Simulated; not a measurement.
Cu(PH3)(CN) (CH3CuNP). Charge 0, multiplicity 3. Geometry PBE-D4/def2-SVP, that of the neutral singlet.

| atom | x (Å) | y (Å) | z (Å) |
| --- | --- | --- | --- |
| Cu1 | -0.333 | -0.529 | 0.583 |
| P2 | 0.517 | 0.833 | -0.908 |
| H3 | 1.862 | 0.634 | -1.356 |
| H4 | 0.614 | 2.230 | -0.614 |
| H5 | -0.102 | 0.945 | -2.192 |
| C6 | -1.052 | -1.688 | 1.843 |
| N7 | -1.505 | -2.425 | 2.643 |

At PBE0-D4/def2-TZVP a singlet of charge 0 lies 4.60 eV below the triplet at the same geometry.

Estimate the α-spin orbital energies around the gap (eV) with PBE-D4/def2-TZVP, r2SCAN-D4/def2-TZVP, PBE0-D4/def2-TZVP.


```csv
orbital,PBE-D4/def2-TZVP,r2SCAN-D4/def2-TZVP,PBE0-D4/def2-TZVP
HOMO−5,-8.78,-9.49,-12.02
HOMO−4,-8.74,-9.35,-10.84
HOMO−3,-8.40,-8.64,-9.50
HOMO−2,-8.06,-8.24,-9.16
HOMO−1,-8.06,-8.19,-9.07
HOMO,-2.56,-2.85,-3.47
LUMO,-2.38,-2.32,-1.72
LUMO+1,-1.47,-1.24,-0.95
LUMO+2,-0.66,-0.54,0.16
LUMO+3,-0.58,-0.30,0.51
LUMO+4,0.33,0.65,1.06
LUMO+5,1.13,1.85,1.64
β HOMO,-7.75,-7.93,-8.91
β LUMO,-7.40,-7.22,-6.06
```

Wall times with 7 atoms in the input: PBE-D4/def2-TZVP single point, 8.5 s; PBE0-D4/def2-TZVP single point, 16 s; r2SCAN-D4/def2-TZVP single point, 22 s. They ran on 4 threads of Arm Neoverse V1. This isn't a like-for-like benchmark. The hosts were shared with other jobs. The program was a development build.
